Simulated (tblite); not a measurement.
A geometry optimisation, step by step.

Species: C5H8F2Si2.
Atom-mapped SMILES: `[CH:1]#[C:2][C@@H:3]1[CH2:4][SiH2:5][Si@@H:6]([F:7])[C@H:8]1[F:9]` (hydrogens: H10 on C1; H11 on C3; H12, H13 on C4; H14, H15 on Si5; H16 on Si6; H17 on C8)

Computed with GFN2-xTB (tblite), gas phase: L-BFGS steps from a force-field or distance-geometry start until the largest atomic force falls under 0.01 eV/Å. 12 of its 63 geometries are shown.

Step 0: E = -753.0247 eV, largest atomic force 1.807 eV/Å
```
atom  x, y, z in Å  |  force x, y, z in eV/Å
C1      2.854    0.673   -0.148   -1.461   0.115   0.425
C2      1.699    0.769    0.205    0.725  -0.223  -0.296
C3      0.307    0.872    0.667    0.251   0.011  -0.236
C4     -0.173   -0.393    1.397   -0.063  -0.520   0.625
Si5    -0.621   -1.795    0.187   -0.225  -0.077  -0.674
Si6    -1.037   -0.318   -1.570    1.001  -1.482   0.259
F7     -2.556   -0.326   -2.059   -0.291   0.229  -0.316
C8     -0.653    1.207   -0.502    0.667  -0.009  -0.274
F9     -1.834    1.638    0.034   -0.591   0.415   0.353
H10     3.857    0.598   -0.457   -0.155   0.023   0.050
H11     0.247    1.703    1.381    0.108   0.121  -0.045
H12     0.580   -0.761    2.116   -0.182   0.437  -0.191
H13    -1.083   -0.167    1.989    0.494   0.128  -0.258
H14    -1.790   -2.574    0.655    0.340   0.052   0.053
H15     0.559   -2.651   -0.081   -0.270   0.074   0.173
H16    -0.093   -0.482   -2.699   -0.487   0.361   0.105
H17    -0.270    2.019   -1.125    0.139   0.344   0.247
```

Step 6: E = -753.2148 eV, largest atomic force 0.382 eV/Å
```
atom  x, y, z in Å  |  force x, y, z in eV/Å
C1      2.811    0.673   -0.140    0.135  -0.039  -0.065
C2      1.668    0.743    0.202   -0.210  -0.052  -0.021
C3      0.297    0.859    0.661    0.051   0.029  -0.112
C4     -0.168   -0.415    1.393   -0.019   0.051   0.274
Si5    -0.627   -1.818    0.177    0.061   0.048   0.130
Si6    -1.003   -0.404   -1.556    0.240   0.294  -0.041
F7     -2.514   -0.298   -2.087   -0.128   0.044  -0.164
C8     -0.642    1.198   -0.515    0.124   0.036   0.000
F9     -1.829    1.657    0.038   -0.172   0.005  -0.005
H10     3.813    0.603   -0.443   -0.014   0.001   0.001
H11     0.267    1.705    1.365   -0.034  -0.047  -0.021
H12     0.590   -0.720    2.119    0.009   0.063  -0.073
H13    -1.051   -0.144    1.976   -0.036  -0.029  -0.003
H14    -1.758   -2.586    0.671   -0.092  -0.179   0.150
H15     0.536   -2.661   -0.059    0.132  -0.216   0.043
H16    -0.143   -0.431   -2.727   -0.085   0.122  -0.148
H17    -0.251    2.053   -1.086    0.037  -0.131   0.055
```

Step 11: E = -753.2524 eV, largest atomic force 0.154 eV/Å
```
atom  x, y, z in Å  |  force x, y, z in eV/Å
C1      2.796    0.663   -0.145    0.023  -0.031  -0.032
C2      1.647    0.717    0.181    0.001   0.022   0.017
C3      0.288    0.853    0.659   -0.027   0.017   0.025
C4     -0.171   -0.410    1.413   -0.026  -0.038  -0.026
Si5    -0.617   -1.829    0.199    0.003  -0.007  -0.073
Si6    -0.976   -0.386   -1.564   -0.034  -0.085  -0.012
F7     -2.487   -0.277   -2.127    0.042   0.000  -0.003
C8     -0.644    1.203   -0.509   -0.035  -0.024  -0.037
F9     -1.845    1.657    0.026    0.018  -0.004  -0.035
H10     3.799    0.603   -0.440    0.054  -0.028  -0.042
H11     0.269    1.700    1.357    0.026   0.046   0.068
H12     0.608   -0.691    2.123   -0.067  -0.002   0.038
H13    -1.059   -0.138    1.986    0.013  -0.050   0.065
H14    -1.747   -2.623    0.710    0.139   0.065  -0.007
H15     0.542   -2.709   -0.031   -0.091   0.033   0.080
H16    -0.181   -0.373   -2.784   -0.005   0.079  -0.014
H17    -0.229    2.051   -1.065   -0.035   0.006  -0.012
```

Step 17: E = -753.2609 eV, largest atomic force 0.051 eV/Å
```
atom  x, y, z in Å  |  force x, y, z in eV/Å
C1      2.794    0.651   -0.155   -0.032  -0.009  -0.001
C2      1.647    0.717    0.183    0.012   0.002   0.017
C3      0.285    0.856    0.664    0.002  -0.006   0.028
C4     -0.176   -0.408    1.416    0.009  -0.006   0.004
Si5    -0.609   -1.821    0.193    0.005  -0.017  -0.009
Si6    -0.970   -0.387   -1.574   -0.010  -0.009  -0.003
F7     -2.479   -0.274   -2.140    0.006  -0.020   0.012
C8     -0.645    1.198   -0.511    0.001   0.027   0.021
F9     -1.850    1.654    0.013   -0.013  -0.021   0.014
H10     3.799    0.593   -0.451   -0.035  -0.030  -0.022
H11     0.274    1.703    1.366   -0.012   0.011  -0.013
H12     0.595   -0.690    2.132    0.033  -0.029   0.010
H13    -1.061   -0.152    2.002   -0.028   0.028  -0.031
H14    -1.718   -2.622    0.723   -0.017   0.017   0.006
H15     0.532   -2.721   -0.003    0.035   0.006   0.012
H16    -0.190   -0.334   -2.802    0.028   0.032  -0.011
H17    -0.235    2.048   -1.066    0.016   0.024  -0.034
```

Step 23: E = -753.2640 eV, largest atomic force 0.056 eV/Å
```
atom  x, y, z in Å  |  force x, y, z in eV/Å
C1      2.784    0.639   -0.163    0.002  -0.012  -0.008
C2      1.644    0.719    0.195    0.015   0.000  -0.035
C3      0.283    0.860    0.671    0.024   0.002  -0.009
C4     -0.176   -0.410    1.418   -0.009   0.049  -0.025
Si5    -0.601   -1.821    0.189    0.010   0.028   0.016
Si6    -0.961   -0.386   -1.579    0.026   0.014   0.007
F7     -2.474   -0.285   -2.140    0.022  -0.020   0.012
C8     -0.644    1.200   -0.510    0.005  -0.012   0.038
F9     -1.853    1.645    0.013   -0.010   0.012  -0.004
H10     3.784    0.570   -0.471   -0.013  -0.024  -0.014
H11     0.269    1.710    1.370   -0.032  -0.034  -0.009
H12     0.593   -0.700    2.136   -0.035   0.039  -0.019
H13    -1.067   -0.150    1.993   -0.002  -0.021   0.016
H14    -1.713   -2.610    0.729   -0.023  -0.007  -0.015
H15     0.545   -2.720    0.016    0.026   0.000  -0.011
H16    -0.181   -0.300   -2.808    0.005   0.000   0.012
H17    -0.238    2.050   -1.071   -0.009  -0.015   0.047
```

Step 28: E = -753.2668 eV, largest atomic force 0.050 eV/Å
```
atom  x, y, z in Å  |  force x, y, z in eV/Å
C1      2.775    0.622   -0.175   -0.007  -0.014  -0.016
C2      1.641    0.721    0.194   -0.028   0.002   0.000
C3      0.282    0.865    0.676   -0.029  -0.003  -0.009
C4     -0.181   -0.404    1.415   -0.002  -0.032   0.039
Si5    -0.589   -1.820    0.189    0.006  -0.004   0.003
Si6    -0.943   -0.383   -1.578    0.011   0.007  -0.001
F7     -2.458   -0.305   -2.132   -0.001  -0.012  -0.004
C8     -0.645    1.200   -0.502   -0.015   0.016  -0.039
F9     -1.859    1.639    0.016   -0.001  -0.002   0.010
H10     3.769    0.536   -0.499    0.005  -0.012  -0.007
H11     0.254    1.712    1.375    0.043   0.009   0.017
H12     0.583   -0.693    2.137    0.017   0.018   0.043
H13    -1.076   -0.150    1.987   -0.008   0.004   0.003
H14    -1.714   -2.598    0.725    0.021  -0.008  -0.038
H15     0.565   -2.715    0.030   -0.020   0.011  -0.004
H16    -0.170   -0.267   -2.809    0.014  -0.016   0.005
H17    -0.241    2.052   -1.058   -0.006   0.036  -0.002
```

Step 34: E = -753.2709 eV, largest atomic force 0.095 eV/Å
```
atom  x, y, z in Å  |  force x, y, z in eV/Å
C1      2.750    0.585   -0.205   -0.024  -0.006  -0.001
C2      1.626    0.717    0.185    0.023  -0.043  -0.001
C3      0.272    0.871    0.682    0.045   0.006   0.046
C4     -0.186   -0.398    1.429    0.004   0.048  -0.036
Si5    -0.567   -1.812    0.192    0.009   0.009  -0.001
Si6    -0.911   -0.373   -1.579   -0.037  -0.012   0.021
F7     -2.431   -0.346   -2.127    0.008   0.010  -0.023
C8     -0.654    1.212   -0.498    0.018   0.018   0.092
F9     -1.873    1.631    0.022   -0.031  -0.006  -0.010
H10     3.738    0.476   -0.542   -0.032   0.004   0.004
H11     0.262    1.714    1.387    0.008   0.018  -0.030
H12     0.573   -0.665    2.166   -0.026  -0.009  -0.021
H13    -1.093   -0.151    1.985    0.006   0.017   0.003
H14    -1.705   -2.593    0.690    0.012  -0.017  -0.016
H15     0.587   -2.704    0.047    0.014  -0.009  -0.003
H16    -0.141   -0.231   -2.807    0.020  -0.018  -0.011
H17    -0.254    2.079   -1.036   -0.017  -0.009  -0.013
```

Step 39: E = -753.2731 eV, largest atomic force 0.059 eV/Å
```
atom  x, y, z in Å  |  force x, y, z in eV/Å
C1      2.735    0.562   -0.223    0.016  -0.006  -0.001
C2      1.619    0.706    0.184   -0.013   0.014   0.003
C3      0.272    0.879    0.691   -0.021   0.008  -0.030
C4     -0.191   -0.389    1.434   -0.015  -0.004   0.021
Si5    -0.553   -1.805    0.192   -0.002   0.006  -0.008
Si6    -0.899   -0.367   -1.575    0.020   0.011  -0.010
F7     -2.416   -0.363   -2.131    0.011   0.029  -0.021
C8     -0.658    1.220   -0.484   -0.021  -0.024  -0.050
F9     -1.885    1.625    0.026    0.016  -0.005   0.029
H10     3.719    0.445   -0.567    0.012  -0.009  -0.015
H11     0.273    1.726    1.391    0.012   0.006   0.008
H12     0.561   -0.655    2.177    0.002  -0.016  -0.001
H13    -1.102   -0.145    1.983   -0.019   0.017   0.001
H14    -1.695   -2.595    0.666    0.008  -0.016   0.012
H15     0.602   -2.699    0.054    0.017   0.006   0.006
H16    -0.121   -0.221   -2.801   -0.016  -0.009   0.037
H17    -0.267    2.089   -1.026   -0.007  -0.009   0.020
```

Step 45: E = -753.2749 eV, largest atomic force 0.057 eV/Å
```
atom  x, y, z in Å  |  force x, y, z in eV/Å
C1      2.724    0.541   -0.237   -0.004   0.001  -0.007
C2      1.613    0.700    0.178    0.013  -0.012  -0.005
C3      0.270    0.884    0.692    0.003  -0.027   0.019
C4     -0.200   -0.379    1.440    0.001  -0.043  -0.023
Si5    -0.542   -1.800    0.193   -0.004  -0.028   0.050
Si6    -0.890   -0.363   -1.573   -0.018   0.000   0.015
F7     -2.398   -0.356   -2.151   -0.021   0.017  -0.013
C8     -0.665    1.220   -0.479    0.006   0.026   0.033
F9     -1.891    1.614    0.044   -0.024  -0.010   0.000
H10     3.702    0.414   -0.593    0.009  -0.006  -0.003
H11     0.283    1.733    1.390   -0.013  -0.006  -0.004
H12     0.548   -0.653    2.186   -0.023   0.030   0.001
H13    -1.116   -0.131    1.982    0.032  -0.010  -0.022
H14    -1.679   -2.608    0.655    0.023   0.007   0.008
H15     0.623   -2.687    0.067   -0.021   0.047   0.004
H16    -0.105   -0.215   -2.789    0.042   0.002  -0.032
H17    -0.284    2.097   -1.014   -0.001   0.011  -0.021
```

Step 51: E = -753.2770 eV, largest atomic force 0.035 eV/Å
```
atom  x, y, z in Å  |  force x, y, z in eV/Å
C1      2.716    0.520   -0.255   -0.015   0.000  -0.004
C2      1.609    0.690    0.169    0.010  -0.001  -0.004
C3      0.271    0.883    0.693    0.010   0.003   0.002
C4     -0.206   -0.376    1.442    0.002   0.028   0.005
Si5    -0.539   -1.798    0.199   -0.006   0.014  -0.031
Si6    -0.886   -0.357   -1.571   -0.010  -0.012  -0.002
F7     -2.384   -0.336   -2.178    0.012   0.003   0.005
C8     -0.674    1.224   -0.471    0.008  -0.008   0.009
F9     -1.901    1.599    0.065    0.004  -0.005  -0.020
H10     3.689    0.381   -0.621   -0.012   0.002   0.009
H11     0.289    1.733    1.390    0.010  -0.016  -0.002
H12     0.530   -0.642    2.200    0.020  -0.001   0.001
H13    -1.125   -0.120    1.973   -0.031  -0.007   0.000
H14    -1.660   -2.627    0.654   -0.007   0.000   0.022
H15     0.645   -2.655    0.078    0.012  -0.002  -0.012
H16    -0.074   -0.214   -2.774    0.001   0.002   0.016
H17    -0.305    2.107   -1.004   -0.007   0.000   0.009
```

Step 56: E = -753.2774 eV, largest atomic force 0.017 eV/Å
```
atom  x, y, z in Å  |  force x, y, z in eV/Å
C1      2.710    0.513   -0.262    0.007  -0.003  -0.002
C2      1.607    0.686    0.167   -0.017  -0.002   0.000
C3      0.271    0.883    0.694   -0.009   0.004  -0.003
C4     -0.209   -0.374    1.444   -0.003  -0.008  -0.001
Si5    -0.538   -1.796    0.198    0.005  -0.003   0.012
Si6    -0.884   -0.356   -1.570    0.009   0.006  -0.001
F7     -2.379   -0.331   -2.184   -0.004   0.001  -0.001
C8     -0.675    1.224   -0.468   -0.004   0.003  -0.012
F9     -1.904    1.593    0.065   -0.005  -0.004   0.004
H10     3.683    0.370   -0.628    0.004   0.001  -0.003
H11     0.294    1.732    1.391    0.002   0.009   0.007
H12     0.527   -0.638    2.203   -0.014  -0.003   0.000
H13    -1.132   -0.120    1.969    0.011  -0.002   0.003
H14    -1.654   -2.629    0.659    0.003   0.005   0.010
H15     0.652   -2.646    0.079    0.001  -0.003  -0.015
H16    -0.065   -0.210   -2.767    0.003  -0.002   0.002
H17    -0.312    2.110   -1.000    0.011   0.002  -0.001
```

Step 62: E = -753.2776 eV, largest atomic force 0.009 eV/Å
```
atom  x, y, z in Å  |  force x, y, z in eV/Å
C1      2.709    0.512   -0.264   -0.001   0.001   0.002
C2      1.605    0.684    0.165    0.004   0.002   0.002
C3      0.270    0.884    0.694    0.001  -0.005   0.004
C4     -0.210   -0.374    1.443   -0.001  -0.007   0.003
Si5    -0.537   -1.796    0.198    0.000  -0.001   0.000
Si6    -0.884   -0.356   -1.570    0.003   0.005   0.000
F7     -2.378   -0.328   -2.186    0.002  -0.002  -0.001
C8     -0.675    1.224   -0.469    0.001  -0.002   0.003
F9     -1.906    1.591    0.064    0.002   0.008  -0.003
H10     3.682    0.370   -0.628   -0.002  -0.002  -0.003
H11     0.296    1.732    1.392   -0.006   0.002  -0.004
H12     0.524   -0.638    2.204    0.003   0.001   0.001
H13    -1.133   -0.121    1.970    0.000   0.004  -0.002
H14    -1.652   -2.628    0.667    0.007   0.001   0.002
H15     0.654   -2.644    0.071   -0.007   0.000  -0.005
H16    -0.061   -0.212   -2.764    0.002  -0.002  -0.002
H17    -0.311    2.111   -0.999   -0.008  -0.002   0.002
```

Q: Summarise the path.

A: The energy falls by 5.83 kcal/mol from step 0 to step 62; nine tenths of that is first reached at step 11. It falls at every step. The largest force goes from 1.807 to 0.009 eV/Å. Among the bonds Si6–C8 changes most, from 1.901 to 1.937 Å; the atoms move by 0.168 Å rms after alignment.

What follows is the cost of the whole relaxation. Time: 0.96 s wall. Hardware: one thread of an Arm Neoverse N1, no GPU, on a shared host.
